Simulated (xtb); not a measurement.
xtb input (GFN1-xTB):

```bash
xtb mol.xyz --gfn 1 --sp --chrg -1 --uhf 1
```
mol.xyz:
```
3

Pb     0.02086656     0.01693308     1.04302313
I      1.18065540    -2.06159459    -0.79755337
I     -1.21293952     2.03539625    -0.81618054
```

End of the output:

```
         :::::::::::::::::::::::::::::::::::::::::::::::::::::
         ::                     SUMMARY                     ::
         :::::::::::::::::::::::::::::::::::::::::::::::::::::
         :: total energy              -9.750437468322 Eh    ::
         :: gradient norm              0.019714440494 Eh/a0 ::
         :: HOMO-LUMO gap              2.119065085295 eV    ::
         ::.................................................::
         :: SCC energy                -9.751984660469 Eh    ::
         :: -> electrostatic           0.122915700574 Eh    ::
         :: repulsion energy           0.002929117588 Eh    ::
         :: dispersion energy         -0.001381925441 Eh    ::
         :: halogen bond corr.         0.000000000000 Eh    ::
         :: add. restraining           0.000000000000 Eh    ::
         :: total charge              -1.000000000000 e     ::
         :::::::::::::::::::::::::::::::::::::::::::::::::::::

           -------------------------------------------------
          |                Property Printout                |
           -------------------------------------------------

    * Orbital Energies and Occupations

         #    Occupation            Energy/Eh            Energy/eV
      -------------------------------------------------------------
         1        2.0000           -0.6002662             -16.3341
         2        2.0000           -0.6002143             -16.3327
         3        2.0000           -0.3677170             -10.0061
         4        2.0000           -0.1863506              -5.0709
         5        2.0000           -0.1672428              -4.5509
         6        2.0000           -0.1569067              -4.2696
         7        2.0000           -0.1483900              -4.0379
         8        2.0000           -0.1469500              -3.9987
         9        2.0000           -0.1439825              -3.9180
        10        1.0000           -0.0480221              -1.3067 (HOMO)
        11                          0.0298521               0.8123 (LUMO)
        12                          0.0596324               1.6227
        13                          0.1879670               5.1148
Note: The following floating-point exceptions are signalling: IEEE_UNDERFLOW_FLAG IEEE_DENORMAL
normal termination of xtb
        14                          0.1887569               5.1363
        15                          0.1905015               5.1838
        16                          0.1912300               5.2036
        17                          0.1933052               5.2601
        18                          0.1989684               5.4142
        19                          0.1994780               5.4281
        20                          0.2210951               6.0163
        21                          0.3137446               8.5374
        22                          0.3397412               9.2448
      -------------------------------------------------------------
                  HL-Gap            0.0778742 Eh            2.1191 eV
             Fermi-level           -0.0525436 Eh           -1.4298 eV

  Mulliken/CM5 charges         n(s)   n(p)   n(d)
     1Pb   -0.22379 -0.23076   1.962  2.261  0.000
     2I    -0.38811 -0.38462   1.999  5.378  0.011
     3I    -0.38811 -0.38462   1.999  5.378  0.011

Wiberg/Mayer (AO) data.
largest (>0.10) Wiberg bond orders for each atom

 ---------------------------------------------------------------------------
     #   Z sym  total        # sym  WBO       # sym  WBO       # sym  WBO
 ---------------------------------------------------------------------------
     1  82 Pb   1.889 --     2 I    0.945     3 I    0.945
     2  53 I    0.982 --     1 Pb   0.945
     3  53 I    0.982 --     1 Pb   0.945
 ---------------------------------------------------------------------------

Topologies differ in total number of bonds
Writing topology from bond orders to xtbtopo.mol

 dipole moment from electron density (au)
     X       Y       Z
   0.0174   0.0141   0.8714  total (Debye):    2.216

           -------------------------------------------------
          | TOTAL ENERGY               -9.750437468322 Eh   |
          | GRADIENT NORM               0.019714440494 Eh/α |
          | HOMO-LUMO GAP               2.119065085295 eV   |
           -------------------------------------------------

------------------------------------------------------------------------
------------------------------------------------------------------------
 total:
 SCF:
```
